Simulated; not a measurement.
Problem. Method: scalar-relativistic Kohn-Sham, LB94 model potential, spin-polarised, spherical densities, finite nucleus; open shells are filled with parallel spins first (spin-orbit coupling, left out, can overturn this in heavy ions); Fermi nuclear charge, rms radius of each element as measured or else 0.836 A^(1/3) + 0.57 fm; computed with a radial shooting solver on a logarithmic mesh with Libxc functionals. Response by self-consistent Sternheimer equations with the Hartree and adiabatic LDA kernel, the relativistic mass of each level held fixed and spin-orbit coupling left out. For heavy and open-shell atoms this level of theory can miss by tens of per cent. Rank Ag, Sm, Kr+, Fr (NIST ground configurations) by static dipole polarisability, largest first.

Solution. Fr 190.0, Sm 137.3, Ag 33.34, Kr+ 10.65 bohr^3.

Run times: 4 timed runs behind this took 0.88 to 5.4 s of wall time each, on one thread (processor not recorded).
